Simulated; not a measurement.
Isomers of C₅H₈O₂, relaxed with PBE0-D4/def2-TZVP; electronic energies, one conformer each and not always the lowest. Functionals use def2-TZVPP; CBS adds triple-zeta CCSD(T) − MP2 to the MP2 limit of def2-TZVPP and def2-QZVPP.

(1) Order them by energy at frozen-core CCSD(T)/CBS, lowest first. (Estimate.)
A. `CC1(C)COC1=O`
B. `CC1CCC(=O)O1`
C. `C=CCOC(C)=O`
D. `O=C1CCCCO1`
E. `C/C=C/C(=O)OC`
F. `COC(=O)C1CC1`

(2) How do r2SCAN-D4, MP2/CBS(def2), PBE-D4, B2PLYP place them (kJ/mol, against `CC1CCC(=O)O1`)? (An estimate is asked.)

Answers

(1) B (0.0 kJ/mol), D (24.1 kJ/mol), A (64.9 kJ/mol), E (73.3 kJ/mol), C (82.4 kJ/mol), F (106.8 kJ/mol).

(2) Computed: 
| isomer | r2SCAN-D4 | MP2/CBS(def2) | PBE-D4 | B2PLYP |
| --- | --- | --- | --- | --- |
| `C/C=C/C(=O)OC` | 70.9 | 80.9 | 70.9 | 60.3 |
| `CC1(C)COC1=O` | 66.8 | 63.6 | 60.0 | 64.7 |
| `C=CCOC(C)=O` | 87.7 | 92.0 | 87.7 | 74.2 |
| `O=C1CCCCO1` | 24.4 | 25.4 | 23.1 | 23.7 |
| `COC(=O)C1CC1` | 100.9 | 103.7 | 100.9 | 99.4 |

Wall-clock times of runs on species here: PBE0-D4/def2-TZVP vibrational analysis (4 runs), 2.1 to 4.7 min each. They ran on 2 to 8 threads of AMD EPYC 7R13 or Arm Neoverse V1, plus one NVIDIA H100 GPU for 3 of the runs. Shared hosts and GPUs; development build.
